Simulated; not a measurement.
Saddle point of C3H13NSi, closed shell (CH₆Si ([CH3][SiH3]) + C₂H₇N (CNC) → C₂H₉NSi (CN(C)[SiH3]) + CH₄; bonds formed: Si1–N7, C2–H6; bonds broken: Si1–C2, H6–N7), PBE0-D4/def2-TZVP structure:

```
18
angstrom
Si -1.3868 0.1386 0.2750
C -0.0049 -0.8800 1.9544
H -1.6808 1.0761 1.3859
H -2.0058 0.8778 -0.9006
H -2.0914 -1.1633 0.2143
H 0.4813 -0.4320 0.5464
N 0.3215 0.1183 -0.4819
C 0.9522 1.4286 -0.5564
C 0.4474 -0.6740 -1.6965
H -0.9309 -1.2228 2.4251
H 0.4520 -0.1539 2.6380
H 0.6531 -1.7607 1.9214
H 1.9920 1.3290 -0.8779
H 0.9350 1.8906 0.4333
H 0.4244 2.0804 -1.2586
H -0.1325 -0.2350 -2.5134
H 0.0782 -1.6839 -1.5092
H 1.4957 -0.7341 -1.9995
```

Energies are electronic, without zero-point energy. Barriers and step energies count from the start structure reached by relaxing down the imaginary mode; all methods use the PBE0-D4 structures, on which another method's saddle can fall below an end. Program: an electronic-structure code. Basis: def2-TZVPP, with def2-QZVPP for the basis limit. Cores are frozen in the correlated methods. B3LYP uses VWN-RPA correlation. Extrapolation: Hartree–Fock as exp(−7.88 √X), correlation as X^−2.97.

| method | barrier (kcal/mol) | step energy (kcal/mol) |
| --- | --- | --- |
| SPW92 | 35.19 | -7.81 |
| PBE-D4 | 42.01 | -8.67 |
| BLYP-D4 | 45.52 | -10.53 |
| r2SCAN-D4 | ? | -9.60 |
| B97M-V | 49.72 | -9.56 |
| PBE0-D4 | 45.58 | -8.93 |
| B3LYP-D4 | ? | -10.55 |
| r2SCAN0-D4 | 47.29 | -9.59 |
| BHLYP-D4 | ? | -10.86 |
| CAM-B3LYP-D4 | 49.79 | -10.59 |
| wB97X-V | 49.76 | -9.52 |
| wB97M-V | 48.48 | -9.23 |
| B2PLYP | 49.68 | -10.97 |
| PBE-QIDH | 47.60 | -9.89 |
| RPA on PBE | 48.80 | -10.34 |
| HF | 65.33 | -12.15 |
| MP2 | 46.29 | -10.99 |
| CCSD | 51.64 | -10.23 |
| CCSD(T) | 48.80 | -10.08 |

Question: Fill in the withheld barriers. (An estimate is asked for; the value comes from the calculation.)

Answer: The calculation gives: B3LYP-D4 48.40; r2SCAN-D4 44.89; BHLYP-D4 52.99 kcal/mol. Each is the energy of the saddle less that of the start structure, by the same method.

For comparison, the barrier by CCSD(T) at an estimated basis limit (MP2 extrapolated from triple and quadruple zeta, plus CCSD(T) − MP2 in triple zeta) is 48.41 kcal/mol.

T1 diagnostic: at most 0.011.

Labels in which every atom is bracketed show which atoms are joined, not bond orders.

For scale, one of the runs: CCSD(T)/def2-TZVPP, 348 basis functions, launched by `dft run in.yaml --threads 4 --pin off --events-out ev --progress --plain --max-ram 46080MiB --backend cuda --devices 0, --max-vram 37GiB`. Hardware: 4 CPU threads of an AMD EPYC 7R13 and a share of one NVIDIA H100, shared host. Wall time 4.6 s; peak host memory 0.9 GiB.
